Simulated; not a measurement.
The geometry has D2d symmetry (within 0.05 Å) and had no frequency check at the DFT level, so a distortion to lower symmetry isn't ruled out.

Species: Si29H32(Cl)4 nanodot, groups spread as far apart as possible (charge 0, multiplicity 1).

Method: PBE-D3(BJ)/def2-SVP run with an electronic-structure code. No frequencies were computed at this level.

Input:
```yaml
crystal:
  periodic: [false, false, false]
  atoms:
    - { symbol: Si, position_ang: [0.0, 0.0, 0.0] }
    - { symbol: Si, position_ang: [-1.373393, -1.373382, 1.433678] }
    - { symbol: Si, position_ang: [-1.373389, 1.373396, -1.433668] }
    - { symbol: Si, position_ang: [1.373379, -1.373401, -1.433673] }
    - { symbol: Si, position_ang: [1.373404, 1.373387, 1.433663] }
    - { symbol: Si, position_ang: [-2.687625, -2.687597, -0.072623] }
    - { symbol: Si, position_ang: [-2.74249, -0.062724, -2.758446] }
    - { symbol: Si, position_ang: [-2.74247, 0.062753, 2.758465] }
    - { symbol: Si, position_ang: [-2.687596, 2.687625, 0.072641] }
    - { symbol: Si, position_ang: [-0.062758, -2.742484, -2.758451] }
    - { symbol: Si, position_ang: [0.062729, -2.742475, 2.758461] }
    - { symbol: Si, position_ang: [0.062738, 2.742475, -2.758461] }
    - { symbol: Si, position_ang: [-0.06271, 2.742485, 2.758451] }
    - { symbol: Si, position_ang: [2.687597, -2.687625, 0.072632] }
    - { symbol: Si, position_ang: [2.742471, 0.062715, -2.758466] }
    - { symbol: Si, position_ang: [2.742489, -0.062743, 2.758447] }
    - { symbol: Si, position_ang: [2.687624, 2.687597, -0.072651] }
    - { symbol: Si, position_ang: [-4.115414, -1.476044, -1.49774] }
    - { symbol: Si, position_ang: [-4.115388, 1.476087, 1.497769] }
    - { symbol: Si, position_ang: [-1.476089, -4.115396, -1.497745] }
    - { symbol: Si, position_ang: [-1.485504, -1.485481, -4.123551] }
    - { symbol: Si, position_ang: [-1.48546, 1.485497, 4.123562] }
    - { symbol: Si, position_ang: [-1.476036, 4.115411, 1.497755] }
    - { symbol: Si, position_ang: [1.476046, -4.115406, 1.497759] }
    - { symbol: Si, position_ang: [1.485489, -1.485483, 4.123557] }
    - { symbol: Si, position_ang: [1.485475, 1.485467, -4.123567] }
    - { symbol: Si, position_ang: [1.476079, 4.115391, -1.497769] }
    - { symbol: Si, position_ang: [4.115399, -1.476082, 1.497745] }
    - { symbol: Si, position_ang: [4.115404, 1.476039, -1.497774] }
    - { symbol: H, position_ang: [-3.585754, 0.806804, -3.602305] }
    - { symbol: H, position_ang: [-3.585738, -0.806766, 3.60233] }
    - { symbol: H, position_ang: [0.80676, -3.585757, -3.602313] }
    - { symbol: H, position_ang: [-0.806798, -3.585736, 3.602325] }
    - { symbol: H, position_ang: [-0.806785, 3.585744, -3.60232] }
    - { symbol: H, position_ang: [0.806823, 3.585748, 3.602307] }
    - { symbol: H, position_ang: [3.585729, -0.806817, -3.602327] }
    - { symbol: H, position_ang: [3.585763, 0.806779, 3.602302] }
    - { symbol: H, position_ang: [-4.836001, -2.386499, -2.408808] }
    - { symbol: H, position_ang: [-5.221183, -0.787306, -0.824751] }
    - { symbol: H, position_ang: [-5.221169, 0.78736, 0.824787] }
    - { symbol: H, position_ang: [-4.83596, 2.386549, 2.408841] }
    - { symbol: H, position_ang: [-2.386553, -4.835972, -2.408812] }
    - { symbol: H, position_ang: [-0.787362, -5.221174, -0.824758] }
    - { symbol: H, position_ang: [-2.392668, -2.392635, -4.848186] }
    - { symbol: H, position_ang: [-0.801527, -0.80151, -5.224115] }
    - { symbol: H, position_ang: [-2.39261, 2.39266, 4.848202] }
    - { symbol: H, position_ang: [-0.801482, 0.801518, 5.224121] }
    - { symbol: H, position_ang: [-2.386486, 4.835997, 2.408829] }
    - { symbol: H, position_ang: [-0.787301, 5.221182, 0.824764] }
    - { symbol: H, position_ang: [0.787307, -5.221179, 0.824777] }
    - { symbol: H, position_ang: [2.386503, -4.835989, 2.408829] }
    - { symbol: H, position_ang: [0.801519, -0.8015, 5.224118] }
    - { symbol: H, position_ang: [2.392643, -2.392643, 4.848194] }
    - { symbol: H, position_ang: [0.801491, 0.801491, -5.224124] }
    - { symbol: H, position_ang: [2.392635, 2.392618, -4.848211] }
    - { symbol: H, position_ang: [0.787356, 5.221171, -0.824782] }
    - { symbol: H, position_ang: [2.386537, 4.835964, -2.408845] }
    - { symbol: H, position_ang: [4.835976, -2.386541, 2.408816] }
    - { symbol: H, position_ang: [5.221175, -0.787357, 0.824753] }
    - { symbol: H, position_ang: [5.221178, 0.787303, -0.82479] }
    - { symbol: H, position_ang: [4.835984, 2.38649, -2.40885] }
    - { symbol: Cl, position_ang: [-3.858871, -3.858833, 1.193041] }
    - { symbol: Cl, position_ang: [3.858879, 3.858837, 1.193001] }
    - { symbol: Cl, position_ang: [-3.858839, 3.858873, -1.193014] }
    - { symbol: Cl, position_ang: [3.858831, -3.858877, -1.193028] }
basis:
  gaussian: { orbitals: def2-svp }
hamiltonian:
  xc: pbe
  dispersion: d3bj
relax:
  max_steps: 150
  f_tol: 0.02
scf:
  lower_state_search: "off"
```

Output:

```
Functional definition: PBE
these checks for a lower state are left out or cut short: stability, starts, cluster_reference, orbital_swaps, neighbouring_geometries, increment
8320 factors; their error is unknown
mean field evaluation 1: about -278845.1216 eV, gradient 4.2e1 eV
mean field evaluation 2: about -278839.3743 eV, gradient 6.3e1 eV
mean field evaluation 4: about -278852.5815 eV, gradient 7.5e0 eV
mean field evaluation 8: about -278852.7748 eV, gradient 1.1e0 eV
mean field evaluation 16: about -278851.8509 eV, gradient 3.8e-3 eV
mean field -278851.85085277 eV, -10247.6165062662 hartree, gradient 5.1e-6 eV, S^2 0.000000; 0 other end points of the search recorded, 0 dependent functions left out
reference -278851.85095064 eV, -10247.6165098629 hartree; 253, 253 occupied and 501, 501 virtual orbitals, 8320 factors
relax step   1: F+E_penalty+E_count = -278857.40103482 eV  Δ(F+E_penalty+E_count) = +0.000e0 eV  max|allowed force component| = 6.164e-1 eV/Å  Δτ_max = 0.0000 Å  (24 SCF iters, accepted)
these checks for a lower state are left out or cut short: stability, starts, cluster_reference, orbital_swaps, neighbouring_geometries, increment
8320 factors; their error is unknown
mean field evaluation 32: about -278852.5269 eV, gradient 3.8e-1 eV
mean field -278852.52724210 eV, -10247.6413631156 hartree, gradient 1.9e-6 eV, S^2 0.000000; 0 other end points of the search recorded, 0 dependent functions left out
reference -278852.52734031 eV, -10247.6413667247 hartree; 253, 253 occupied and 501, 501 virtual orbitals, 8320 factors
relax step   2: F+E_penalty+E_count = -278858.16702346 eV  Δ(F+E_penalty+E_count) = -7.660e-1 eV  max|allowed force component| = 3.827e-1 eV/Å  Δτ_max = 0.1921 Å  (27 SCF iters, accepted)
these checks for a lower state are left out or cut short: stability, starts, cluster_reference, orbital_swaps, neighbouring_geometries, increment
8320 factors; their error is unknown
mean field -278852.80829765 eV, -10247.6516917164 hartree, gradient 1.6e-6 eV, S^2 0.000000; 0 other end points of the search recorded, 0 dependent functions left out
reference -278852.80839573 eV, -10247.6516953208 hartree; 253, 253 occupied and 501, 501 virtual orbitals, 8320 factors
relax step   3: F+E_penalty+E_count = -278858.43199733 eV  Δ(F+E_penalty+E_count) = -2.650e-1 eV  max|allowed force component| = 1.036e-1 eV/Å  Δτ_max = 0.0737 Å  (22 SCF iters, accepted)
these checks for a lower state are left out or cut short: stability, starts, cluster_reference, orbital_swaps, neighbouring_geometries, increment
8320 factors; their error is unknown
mean field -278852.80924085 eV, -10247.6517263784 hartree, gradient 1.8e-6 eV, S^2 0.000000; 0 other end points of the search recorded, 0 dependent functions left out
reference -278852.80933872 eV, -10247.6517299750 hartree; 253, 253 occupied and 501, 501 virtual orbitals, 8320 factors
relax step   4: F+E_penalty+E_count = -278858.44909275 eV  Δ(F+E_penalty+E_count) = -1.710e-2 eV  max|allowed force component| = 3.807e-2 eV/Å  Δτ_max = 0.0250 Å  (22 SCF iters, accepted)
these checks for a lower state are left out or cut short: stability, starts, cluster_reference, orbital_swaps, neighbouring_geometries, increment
8320 factors; their error is unknown
mean field -278852.80844045 eV, -10247.6516969641 hartree, gradient 1.8e-6 eV, S^2 0.000000; 0 other end points of the search recorded, 0 dependent functions left out
reference -278852.80853814 eV, -10247.6517005544 hartree; 253, 253 occupied and 501, 501 virtual orbitals, 8320 factors
relax step   5: F+E_penalty+E_count = -278858.45427069 eV  Δ(F+E_penalty+E_count) = -5.178e-3 eV  max|allowed force component| = 3.316e-2 eV/Å  Δτ_max = 0.0247 Å  (22 SCF iters, accepted)
these checks for a lower state are left out or cut short: stability, starts, cluster_reference, orbital_swaps, neighbouring_geometries, increment
8320 factors; their error is unknown
mean field evaluation 64: about -278852.8093 eV, gradient 3.9e-1 eV
mean field -278852.80968643 eV, -10247.6517427532 hartree, gradient 1.9e-6 eV, S^2 0.000000; 0 other end points of the search recorded, 0 dependent functions left out
reference -278852.80978413 eV, -10247.6517463438 hartree; 253, 253 occupied and 501, 501 virtual orbitals, 8320 factors
relax step   6: F+E_penalty+E_count = -278858.45671020 eV  Δ(F+E_penalty+E_count) = -2.440e-3 eV  max|allowed force component| = 6.235e-3 eV/Å  Δτ_max = 0.0194 Å  (22 SCF iters, accepted)
Total energy: -278858.45680790 eV, -10247.8592706396 hartree
Atom 0 at    -0.000000     0.000000    -0.000000 Å, force    -0.000000     0.000000     0.000000 eV/Å
Atom 1 at    -1.348672    -1.348661     1.367978 Å, force     0.001215     0.001215    -0.001861 eV/Å
Atom 2 at    -1.348668     1.348675    -1.367968 Å, force     0.001215    -0.001215     0.001861 eV/Å
Atom 3 at     1.348658    -1.348680    -1.367973 Å, force    -0.001215     0.001215     0.001861 eV/Å
Atom 4 at     1.348682     1.348666     1.367963 Å, force    -0.001215    -0.001215    -0.001861 eV/Å
Atom 5 at    -2.694432    -2.694404    -0.013357 Å, force    -0.004015    -0.004015     0.000184 eV/Å
Atom 6 at    -2.725273    -0.000504    -2.724391 Å, force    -0.002714    -0.001413     0.002060 eV/Å
Atom 7 at    -2.725254     0.000533     2.724410 Å, force    -0.002714     0.001413    -0.002060 eV/Å
Atom 8 at    -2.694403     2.694432     0.013376 Å, force    -0.004015     0.004015    -0.000184 eV/Å
Atom 9 at    -0.000538    -2.725267    -2.724396 Å, force    -0.001413    -0.002714     0.002060 eV/Å
Atom 10 at     0.000509    -2.725258     2.724406 Å, force     0.001413    -0.002714    -0.002060 eV/Å
Atom 11 at     0.000518     2.725258    -2.724406 Å, force     0.001413     0.002714     0.002060 eV/Å
Atom 12 at    -0.000490     2.725268     2.724396 Å, force    -0.001413     0.002714    -0.002060 eV/Å
Atom 13 at     2.694404    -2.694432     0.013366 Å, force     0.004015    -0.004015    -0.000184 eV/Å
Atom 14 at     2.725254     0.000495    -2.724411 Å, force     0.002714     0.001413     0.002060 eV/Å
Atom 15 at     2.725272    -0.000523     2.724392 Å, force     0.002714    -0.001413    -0.002060 eV/Å
Atom 16 at     2.694431     2.694404    -0.013385 Å, force     0.004015     0.004015     0.000184 eV/Å
Atom 17 at    -4.087372    -1.463916    -1.464380 Å, force    -0.001158    -0.000432    -0.003886 eV/Å
Atom 18 at    -4.087347     1.463958     1.464409 Å, force    -0.001158     0.000432     0.003886 eV/Å
Atom 19 at    -1.463961    -4.087354    -1.464385 Å, force    -0.000432    -0.001158    -0.003886 eV/Å
Atom 20 at    -1.472317    -1.472294    -4.080314 Å, force    -0.000604    -0.000604     0.000632 eV/Å
Atom 21 at    -1.472273     1.472309     4.080324 Å, force    -0.000604     0.000604    -0.000632 eV/Å
Atom 22 at    -1.463908     4.087369     1.464395 Å, force    -0.000432     0.001158     0.003886 eV/Å
Atom 23 at     1.463918    -4.087364     1.464399 Å, force     0.000432    -0.001158     0.003886 eV/Å
Atom 24 at     1.472301    -1.472296     4.080319 Å, force     0.000604    -0.000604    -0.000632 eV/Å
Atom 25 at     1.472288     1.472280    -4.080329 Å, force     0.000604     0.000604     0.000632 eV/Å
Atom 26 at     1.463951     4.087349    -1.464409 Å, force     0.000432     0.001158    -0.003886 eV/Å
Atom 27 at     4.087357    -1.463954     1.464385 Å, force     0.001158    -0.000432     0.003886 eV/Å
Atom 28 at     4.087362     1.463911    -1.464414 Å, force     0.001158     0.000432    -0.003886 eV/Å
Atom 29 at    -3.587190     0.893265    -3.583601 Å, force     0.000569    -0.001389    -0.000705 eV/Å
Atom 30 at    -3.587175    -0.893227     3.583626 Å, force     0.000569     0.001389     0.000705 eV/Å
Atom 31 at     0.893220    -3.587194    -3.583609 Å, force    -0.001389     0.000569    -0.000705 eV/Å
Atom 32 at    -0.893259    -3.587172     3.583621 Å, force     0.001389     0.000569     0.000705 eV/Å
Atom 33 at    -0.893245     3.587181    -3.583616 Å, force     0.001389    -0.000569    -0.000705 eV/Å
Atom 34 at     0.893283     3.587185     3.583603 Å, force    -0.001389    -0.000569     0.000705 eV/Å
Atom 35 at     3.587166    -0.893278    -3.583622 Å, force    -0.000569     0.001389    -0.000705 eV/Å
Atom 36 at     3.587200     0.893240     3.583598 Å, force    -0.000569    -0.001389     0.000705 eV/Å
Atom 37 at    -4.708199    -2.452004    -2.422554 Å, force     0.002683     0.001149     0.002369 eV/Å
Atom 38 at    -5.191558    -0.757340    -0.730949 Å, force     0.000197    -0.002256     0.001857 eV/Å
Atom 39 at    -5.191545     0.757395     0.730985 Å, force     0.000197     0.002256    -0.001857 eV/Å
Atom 40 at    -4.708157     2.452053     2.422586 Å, force     0.002683    -0.001149    -0.002369 eV/Å
Atom 41 at    -2.452057    -4.708169    -2.422558 Å, force     0.001149     0.002683     0.002369 eV/Å
Atom 42 at    -0.757396    -5.191549    -0.730956 Å, force    -0.002256     0.000197     0.001857 eV/Å
Atom 43 at    -2.446012    -2.445979    -4.701580 Å, force     0.001411     0.001411     0.001875 eV/Å
Atom 44 at    -0.756139    -0.756122    -5.191263 Å, force    -0.000024    -0.000024    -0.000746 eV/Å
Atom 45 at    -2.445955     2.446005     4.701597 Å, force     0.001411    -0.001411    -0.001875 eV/Å
Atom 46 at    -0.756094     0.756129     5.191268 Å, force    -0.000024     0.000024     0.000746 eV/Å
Atom 47 at    -2.451991     4.708195     2.422575 Å, force     0.001149    -0.002683    -0.002369 eV/Å
Atom 48 at    -0.757336     5.191557     0.730962 Å, force    -0.002256    -0.000197    -0.001857 eV/Å
Atom 49 at     0.757341    -5.191554     0.730975 Å, force     0.002256     0.000197    -0.001857 eV/Å
Atom 50 at     2.452008    -4.708187     2.422574 Å, force    -0.001149     0.002683    -0.002369 eV/Å
Atom 51 at     0.756131    -0.756112     5.191266 Å, force     0.000024    -0.000024     0.000746 eV/Å
Atom 52 at     2.445987    -2.445988     4.701588 Å, force    -0.001411     0.001411    -0.001875 eV/Å
Atom 53 at     0.756103     0.756103    -5.191271 Å, force     0.000024     0.000024    -0.000746 eV/Å
Atom 54 at     2.445980     2.445963    -4.701606 Å, force    -0.001411    -0.001411     0.001875 eV/Å
Atom 55 at     0.757391     5.191547    -0.730980 Å, force     0.002256    -0.000197     0.001857 eV/Å
Atom 56 at     2.452041     4.708161    -2.422591 Å, force    -0.001149    -0.002683     0.002369 eV/Å
Atom 57 at     4.708173    -2.452045     2.422562 Å, force    -0.002683     0.001149    -0.002369 eV/Å
Atom 58 at     5.191551    -0.757392     0.730951 Å, force    -0.000197    -0.002256    -0.001857 eV/Å
Atom 59 at     5.191554     0.757338    -0.730988 Å, force    -0.000197     0.002256     0.001857 eV/Å
Atom 60 at     4.708182     2.451995    -2.422595 Å, force    -0.002683    -0.001149     0.002369 eV/Å
Atom 61 at    -3.879789    -3.879751     1.275346 Å, force     0.006235     0.006235    -0.003767 eV/Å
Atom 62 at     3.879797     3.879755     1.275305 Å, force    -0.006235    -0.006235    -0.003767 eV/Å
Atom 63 at    -3.879757     3.879791    -1.275319 Å, force     0.006235    -0.006235     0.003767 eV/Å
Atom 64 at     3.879749    -3.879795    -1.275333 Å, force    -0.006235     0.006235     0.003767 eV/Å
Dipole moment:     0.000000     0.000000    -0.000000 e Å
Checks for a lower state left out: stability, starts, cluster_reference, orbital_swaps, neighbouring_geometries, increment
```

Cost: around 15 core-minutes (rough).
